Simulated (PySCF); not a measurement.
Species: C5H13N3Si2.
SMILES with atom numbers: `[CH3:1][Si:2]([CH3:3])([CH3:4])[n:5]1[cH:6][n:7][c:8]([SiH3:9])[n:10]1`

Probes without a nucleus sit at each ring's centroid and 1 Å off its mean plane on both sides; NICS is minus the shielding there, NICSzz its component along the normal. Level: GIAO PBE0/pcSseg-1 (PySCF, non-relativistic, gas phase) on the GFN2-xTB geometry, one conformer.

Ring bond lengths (Å), with Mayer bond orders in brackets: N5–C6 1.349 (1.20), C6–N7 1.302 (1.61), N7–C8 1.364 (1.28), C8–N10 1.312 (1.54), N10–N5 1.349 (1.15).

Question: Give the NICS values of each ring in ppm.

Answer: 
| ring | type | NICS(0) | NICS(1), two faces | NICS(1)zz, two faces | rms pucker (Å) | centre to ring atoms, mean (Å) |
| --- | --- | --- | --- | --- | --- | --- |
| N5–C6–N7–C8–N10 | 5-membered ring with 3 N; formal bonds all aromatic | -12.3 | -12.4 / -12.6 | -32.5 / -32.8 | 0.00 | 1.14 |

Question: What do they say, and how far can they be read as aromaticity?

Answer: 
- N5–C6–N7–C8–N10: mean NICS(1)zz -32.6 ppm, shielded. For a flat ring without four-coordinate atoms the NICS criterion counts such a value as aromatic.

Question: And the bond-length index? HOMA = 1 − mean of α(R − Ropt)² over the ring bonds, with Krygowski's 1993 parameters (CN: Ropt 1.334 Å, α 93.52 Å⁻²; NN: Ropt 1.309 Å, α 130.33 Å⁻²).

Answer: 
- N5–C6–N7–C8–N10: HOMA 0.91; the largest term is that of N10–N5, α(R − Ropt)² = 0.21. The geometric and the magnetic index point the same way.

Question: At the second NICS(1) probe listed for ring N5–C6–N7–C8–N10, 1 Å off the ring, how large is the induced field along the normal in 9.4 T applied along it?

Answer: NICSzz × B0 = -32.8 ppm × 9.4 T = -308 μT, against the applied field.

The run took about 2.8 min of CPU time (one thread, shared machine). This is the whole shielding run at PBE0/pcSseg-1, SCF included.

Shape of the structure used: `[CH3:1][Si:2]([CH3:3])([CH3:4])[n:5]1[cH:6][n:7][c:8]([SiH3:9])[n:10]1`: C1–Si2–N5–C6 -130°.
